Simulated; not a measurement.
Input:
A basis named .json is the Basis Set Exchange file of that set.

Input:
```yaml
crystal:
  periodic: [false, false, false]
  atoms:
    - {symbol: C, position_ang: [3.04041545, 0.80731974, -0.14056934]}
    - {symbol: C, position_ang: [2.07514878, -0.21092252, 0.36086270]}
    - {symbol: C, position_ang: [0.68016841, 0.32645167, 0.51455540]}
    - {symbol: C, position_ang: [-0.41352996, -0.00956178, -0.17247068]}
    - {symbol: C, position_ang: [-0.44507774, -1.03641904, -1.27059260]}
    - {symbol: C, position_ang: [-1.73606843, 0.65051492, 0.13232626]}
    - {symbol: C, position_ang: [-2.79664424, -0.31311708, 0.67711693]}
    - {symbol: H, position_ang: [4.09674267, 0.72889484, 0.07831596]}
    - {symbol: H, position_ang: [2.71323700, 1.58148300, -0.82090801]}
    - {symbol: H, position_ang: [2.42384847, -0.59023662, 1.32932077]}
    - {symbol: H, position_ang: [2.07717968, -1.08888008, -0.29970699]}
    - {symbol: H, position_ang: [0.57941468, 1.09923749, 1.27225863]}
    - {symbol: H, position_ang: [-1.00371011, -1.92543381, -0.96542039]}
    - {symbol: H, position_ang: [0.54720215, -1.35852408, -1.57808151]}
    - {symbol: H, position_ang: [-0.95535871, -0.63346155, -2.15040267]}
    - {symbol: H, position_ang: [-1.57711714, 1.45579772, 0.85241638]}
    - {symbol: H, position_ang: [-2.12163610, 1.11713608, -0.78187032]}
    - {symbol: H, position_ang: [-3.04207949, -1.09406971, -0.04416641]}
    - {symbol: H, position_ang: [-3.71961722, 0.22050279, 0.91102274]}
    - {symbol: H, position_ang: [-2.44457941, -0.79804158, 1.58984987]}
basis:
  gaussian:
    orbitals: def2-QZVPP.json
hamiltonian:
  xc: {name: PBE0}
magnetization: {spin_polarized: true, initial_magnetization: 1}
```

**Question.** Predict the final energy.

**Answer.** -274.26603 Eh (PBE0/def2-QZVPP). The basis has 789 functions.

It need not be the lowest isomer of its formula.
